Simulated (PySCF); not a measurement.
Isomers of C4H5Br, mass 131.957 u with the commonest isotopes. Theory: PBE0-D3(BJ)/def2-SVP geometry optimisation, gas phase in PySCF 2.14.0. One conformer each, none proved a minimum here; rigid rotors.

Task: Order these by radius of gyration √(Σ m r²/M), largest first.
A. `[CH:1]#[C:2][CH2:3][CH2:4][Br:5]` with C2–C3–C4–Br5 180°
B. `Br[C@]12C[C@H]1C2`
C. `[CH2:1]=[CH:2][C:3](=[CH2:4])[Br:5]` with C1–C2–C3–C4 180° (2-bromo-1,3-butadiene)
D. `C=C1C[C@H]1Br`
E. `[CH2:1]=[CH:2]/[CH:3]=[CH:4]\[Br:5]` with C1–C2–C3–C4 180°

Result: A (1.961 Å), E (1.781 Å), D (1.601 Å), C (1.518 Å), B (1.489 Å).

Task: Order these by dipole moment, smallest first.
A. `[CH2:1]=[CH:2][C:3](=[CH2:4])[Br:5]` with C1–C2–C3–C4 180°
B. `C=C1C[C@H]1Br`
C. `Br[C@]12C[C@H]1C2`

Result: C (1.24 D), A (1.39 D), B (1.73 D).

Task: Order these by rotational constant A, smallest first.
A. `[CH2:1]=[CH:2]/[CH:3]=[CH:4]\[Br:5]` with C1–C2–C3–C4 180°
B. `Br[C@]12C[C@H]1C2`
C. `[CH:1]#[C:2][CH2:3][CH2:4][Br:5]` with C2–C3–C4–Br5 180°
D. `Br[C@@H]1CC1=C`
E. `[CH2:1]=[CH:2][C:3](=[CH2:4])[Br:5]` with C1–C2–C3–C4 180°

Result: E (4743 MHz), D (7953 MHz), B (8898 MHz), A (11114 MHz), C (26662 MHz).

```
           SMILES  point group  Ia (u·Å²)  Ib (u·Å²)  Ic (u·Å²)      κ  μa (D)  μb (D)  μc (D)
Br[C@]12C[C@H]1C2           Cs      56.80     249.60     278.53  -0.94    1.13    0.00    0.50
    C=C1C[C@H]1Br           C1      63.55     285.30     327.37  -0.93    1.60    0.58    0.33
       C=C/C=C\Br           Cs      45.47     373.12     418.59  -0.97    1.13    0.69    0.00
          C#CCCBr           Cs      18.96     491.55     504.15  -1.00    1.30    0.34    0.00
       C=CC(=C)Br           Cs     106.55     197.40     303.96  -0.42    1.27    0.55    0.00
```

Cost: 5 timed runs behind this (PBE0-D3(BJ)/def2-SVP geometry optimisation; inputs of 10 atoms) took 20 to 30 s of wall time each (median 28 s), on one thread (processor not recorded).
